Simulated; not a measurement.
The numbers below are computed, except where a source is named.
The lutetium ion Lu+, 70 electrons, occupied as [Kr] 4d10 4f14 5s2 5p5 6s2 5d1 (not the ground configuration). Code: a radial shooting solver on a logarithmic mesh with Libxc functionals. Model: non-relativistic Kohn-Sham, TPSS, spin-polarised, spherical densities, point nucleus; open shells are filled with parallel spins first (spin-orbit coupling, left out, can overturn this in heavy ions); meta-GGA in the generalised Kohn-Sham scheme; relativity is left out, which matters for an element this heavy.

Local quantities along the radius. ELF = 1/(1 + alpha^2) is the electron localisation function; alpha = (tau - tau_W)/tau_unif compares the Pauli kinetic energy density with that of the uniform gas (summed over spins).

```
   r/bohr * ELF (the largest magnitude, 0.999, reaches the edge; | marks zero)
 0.001799 |                                                      *
 0.002112 |                                                      *
 0.002458 |                                                      *
 0.002885 |                                                      *
 0.003358 |                                                      *
 0.003941 |                                                      *
 0.004588 |                                                      *
 0.005384 |                                                      *
 0.006268 |                                                      *
 0.007356 |                                                      *
 0.008563 |                                                      *
  0.01005 |                                                     *
   0.0117 |                                                    *
  0.01373 |                                                   *
  0.01598 |                                               *
  0.01876 |                                         *
  0.02183 |                               *
  0.02562 |                      *
  0.02983 |                 *
    0.035 |                  *
  0.04075 |                       *
  0.04782 |                                *
  0.05567 |                                     *
  0.06533 |                                       *
  0.07606 |                                    *
  0.08925 |                            *
   0.1039 |                    *
   0.1219 |                    *
    0.142 |                          *
   0.1666 |                                   *
   0.1939 |                                      *
   0.2276 |                                  *
   0.2649 |                     *
   0.3109 |             *
   0.3619 |                    *
   0.4247 |                                 *
   0.4945 |                                       *
   0.5803 |                                     *
   0.6755 |                              *
   0.7927 |                    *
   0.9229 |                *
    1.083 |                    *
    1.261 |                           *
     1.48 |                             *
    1.722 |                       *
    2.021 |            *
    2.353 |       *
    2.761 |          *
    3.215 |                        *
    3.772 |                                        *
    4.392 |                                              *
    5.154 |                                               *
        6 |                                             *
    7.041 |                                    *
    8.197 |                  *
    9.619 |   *
```

On this mesh the ELF has minima near r = 0.030, 0.12, 0.31, 0.92, 2.4 bohr, which separate the shells, and maxima near 0.065 (0.72), 0.19 (0.72), 0.49 (0.72), 1.5 (0.55), 5.2 (0.87).

Cost: the run behind this took 0.26 s (wall time) on one thread of Arm Neoverse V2. The host was shared with other jobs, which can slow a run.
